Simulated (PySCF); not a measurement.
Isomers of C4H6F4.

All values: CAM-B3LYP/def2-SVPD (PySCF) at GFN2-xTB geometries, gas phase, one conformer each. Core orbitals are frozen in the response; Δα² is half the sum of the squared differences of the principal polarisabilities. Dipoles and anisotropies that the point group forbids are given as zero.

Question: Rank by dipole moment, highest first.
A. `[CH3:1][C@H:2]([CH2:3][F:4])[C:5]([F:6])([F:7])[F:8]` with C1–C2–C3–F4 67°
B. `[F:1][CH2:2][CH2:3][CH2:4][C:5]([F:6])([F:7])[F:8]` with F1–C2–C3–C4 -64°, C2–C3–C4–C5 -81°
C. `[F:1][CH2:2][CH2:3][C@@H:4]([F:5])[CH:6]([F:7])[F:8]` with F1–C2–C3–C4 -71°, C2–C3–C4–F5 -54°, C3–C4–C6–F7 169°
D. `[CH3:1][C@:2]([F:3])([CH2:4][F:5])[CH:6]([F:7])[F:8]` with C1–C2–C4–F5 -170°, C1–C2–C6–F7 68°
E. `[CH3:1][C@@H:2]([F:3])[C:4]([F:5])([F:6])[CH2:7][F:8]` with C1–C2–C4–F5 -51°, C2–C4–C7–F8 -51°
F. `[F:1][CH2:2][C@@H:3]([F:4])[C@H:5]([F:6])[CH2:7][F:8]` with F1–C2–C3–F4 -83°, C2–C3–C5–F6 171°, C3–C5–C7–F8 38°

Answer: C (2.98 D), D (2.38 D), B (2.12 D), F (1.84 D), A (0.88 D), E (0.51 D).

Question: Rank by polarisability anisotropy Δα, highest first.
A. `[CH3:1][C@@H:2]([F:3])[C:4]([F:5])([F:6])[CH2:7][F:8]` with C1–C2–C4–F5 -51°, C2–C4–C7–F8 -51°
B. `[F:1][CH2:2][C@@H:3]([F:4])[C@H:5]([F:6])[CH2:7][F:8]` with F1–C2–C3–F4 -83°, C2–C3–C5–F6 171°, C3–C5–C7–F8 38°
C. `CC(C)(F)C(F)(F)F`

Answer: A (1.20 Å³), B (0.86 Å³), C (0.61 Å³).

All values together:

```
                SMILES  μ (D)  HOMO (eV)  LUMO (eV)  α (Å³)  Δα (Å³)
FC[C@@H](F)[C@@H](F)CF   0.00     -11.02       1.26    7.80     1.24
     FCC[C@@H](F)C(F)F   2.98     -11.02       1.17    7.76     1.02
        CC(C(F)F)C(F)F   0.72     -11.27       1.28    7.76     0.87
   C[C@@H](F)C(F)(F)CF   0.51     -11.00       1.30    7.80     1.20
          FCCCC(F)(F)F   2.12     -11.24       1.21    7.76     1.10
      CC(C)(F)C(F)(F)F   2.75     -11.57       1.18    7.77     0.61
     C[C@](F)(CF)C(F)F   2.38     -11.04       1.19    7.76     0.64
 FC[C@@H](F)[C@H](F)CF   1.84     -11.13       1.20    7.71     0.86
    C[C@H](CF)C(F)(F)F   0.88     -11.46       1.25    7.74     0.87
```

Conformers: `[F:1][CH2:2][C@@H:3]([F:4])[C@@H:5]([F:6])[CH2:7][F:8]` with F1–C2–C3–F4 -70°, C2–C3–C5–F6 59°, C3–C5–C7–F8 -50°; `[F:1][CH2:2][CH2:3][C@@H:4]([F:5])[CH:6]([F:7])[F:8]` with F1–C2–C3–C4 -71°, C2–C3–C4–F5 -54°, C3–C4–C6–F7 169°; `[CH3:1][CH:2]([CH:3]([F:4])[F:5])[CH:6]([F:7])[F:8]` with C1–C2–C3–F4 -60°, C1–C2–C6–F7 180°; `[CH3:1][C@@H:2]([F:3])[C:4]([F:5])([F:6])[CH2:7][F:8]` with C1–C2–C4–F5 -51°, C2–C4–C7–F8 -51°; `[F:1][CH2:2][CH2:3][CH2:4][C:5]([F:6])([F:7])[F:8]` with F1–C2–C3–C4 -64°, C2–C3–C4–C5 -81°; `[CH3:1][C@:2]([F:3])([CH2:4][F:5])[CH:6]([F:7])[F:8]` with C1–C2–C4–F5 -170°, C1–C2–C6–F7 68°; `[F:1][CH2:2][C@@H:3]([F:4])[C@H:5]([F:6])[CH2:7][F:8]` with F1–C2–C3–F4 -83°, C2–C3–C5–F6 171°, C3–C5–C7–F8 38°; `[CH3:1][C@H:2]([CH2:3][F:4])[C:5]([F:6])([F:7])[F:8]` with C1–C2–C3–F4 67°.

Cost: 9 timed runs behind this (TDDFT CAM-B3LYP/def2-SVPD; inputs of 14 atoms) needed 55 s to 2 min of wall time each (median 1.7 min), on one thread of Arm Neoverse N1 or Arm Neoverse V2. The hosts were shared with other jobs.
